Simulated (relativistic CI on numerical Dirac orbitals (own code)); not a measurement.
Calculated at this level of theory: Dirac-Coulomb-Breit CI, KLI orbitals optimised for each configuration, QED by a radiative potential, unscaled Slater integrals (own radial code, finite nucleus).

The strongest absorption lines from the ground level of an ion, among the configurations computed and to levels below about 32600 eV (vacuum wavelength in Å, gf): 0.3905 (0.37), 0.4891 (0.55), 0.4894 (0.98), 0.4895 (1.9), 0.4924 (0.26), 0.5227 (0.57), 0.6523 (2.2), 1.6637 (1).

**Question.** Which ion is it?
A. Og111+
B. Ds103+
C. No93+
D. No95+

**Answer.** D. No95+ has 7 electrons and the ground level 2s²2p³ ²P°3/2; the strongest line goes to 2s²2p²3d ²D5/2. The pattern of lines fixes the number of electrons, and along that sequence the line energies rise steadily with the charge (about as its square where n changes within one kind of shell, about linearly where n is kept but much faster in heavy ions where fine structure, which grows about as Z⁴, sets the gap, and irregularly where shells cross), which fixes Z. Configurations outside the model, such as inner-shell arrays, can give stronger lines. At this charge energies of transitions that change n are usually good to better than 1 %, and those within a shell (Δn = 0) to a few per cent.

LS names give the leading component of a level, which can be under half, so a name can repeat, a term be missing and a line seem to break the LS rules.

Run time: the run behind this took 1.2 s of wall time on one thread (processor not recorded).
